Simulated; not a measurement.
`[SH][GaH][CH2][SbH2]` at its PBE0-D4/def2-TZVP geometry, where that method's forces vanish. Total charge 0; spin multiplicity 1. Sb takes the def2 core potential.

| atom | x (Å) | y (Å) | z (Å) |
| --- | --- | --- | --- |
| S1 | -0.4823 | 0.0571 | 2.6602 |
| Ga2 | -0.1868 | -0.7883 | 0.6384 |
| C3 | 1.2260 | 0.0452 | -0.4105 |
| Sb4 | 0.1931 | 1.5060 | -1.6536 |
| H5 | -1.5770 | -0.6713 | 2.9299 |
| H6 | -1.1527 | -1.9073 | 0.1371 |
| H7 | 1.9617 | 0.5840 | 0.1855 |
| H8 | 1.7359 | -0.6349 | -1.0929 |
| H9 | -0.4731 | 0.3162 | -2.6885 |
| H10 | -1.2449 | 1.4932 | -0.7056 |

For each bond, give half the difference of the two atoms' forces along it (eV/Å; positive pushes the atoms apart) under PBE-D4, r2SCAN-D4, B3LYP-D4, ωB97M-V in def2-TZVPP. (Estimate.)

Computed: 
| bond | length (Å) | PBE-D4 | r2SCAN-D4 | B3LYP-D4 | ωB97M-V |
| --- | --- | --- | --- | --- | --- |
| S1–Ga2 | 2.211 | 0.15 | 0.02 | 0.17 | 0.02 |
| S1–H5 | 1.342 | 0.25 | 0.01 | -0.02 | -0.09 |
| Ga2–C3 | 1.947 | 0.00 | -0.02 | 0.11 | 0.06 |
| Ga2–H6 | 1.561 | -0.03 | -0.11 | -0.12 | -0.11 |
| C3–Sb4 | 2.179 | 0.19 | 0.13 | 0.26 | -0.05 |
| C3–H7 | 1.089 | 0.09 | -0.02 | -0.12 | -0.05 |
| C3–H8 | 1.090 | 0.10 | -0.01 | -0.12 | -0.05 |
| Sb4–H9 | 1.712 | 0.22 | 0.02 | 0.07 | -0.14 |
| Sb4–H10 | 1.722 | 0.21 | 0.02 | 0.07 | -0.12 |

B3LYP here is the variant with VWN-RPA as its local correlation; programs differ in this.

Wall-clock times of runs on this molecule (10 atoms): PBE-D4/def2-TZVPP single point, 4.1 s; PBE0-D4/def2-TZVPP single point, 6 s; B3LYP-D4/def2-TZVPP single point, 9 s; B97M-V/def2-TZVPP single point, 16 s; PBE0-D4/def2-TZVP relaxation, 2.9 min; PBE0-D4/def2-TZVP vibrational analysis, 4.4 min. They ran on 4 threads of Arm Neoverse V1. The hosts were shared with other jobs. The program was a development build.
